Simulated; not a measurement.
Someone proposes this structure and relaxes it. WN, multiplicity 4.

```xyz
2

W     -0.0233    -0.0121    -1.1144
N      0.0233     0.0121     1.1144
```
Charge 0, spin multiplicity 4.

Question: Does this structure survive relaxation with B3LYP (VWN5)/def2-TZVP with def2 ECPs, unrestricted, and what comes out?

Answer: After 6 energy evaluations the energy has fallen by 293.1 kJ/mol and the intended bonds are there. The end point (C∞v): minimum.

Final geometry:
Bonds (Å): W1–N2 1.666.

No other multiplicity that converged ends lower. At the end point <S²> = 3.80. Spin–orbit coupling is left out, which matters for heavy atoms. Bonds are judged by distance (1.2 times the sum of covalent radii, 1.32 for bridging hydrogen, 1.5 where pieces are held stiffly; atoms across a flat four-ring of two O, N, S or halogen bridges, and doubly bridged s-block atoms, are not joined).
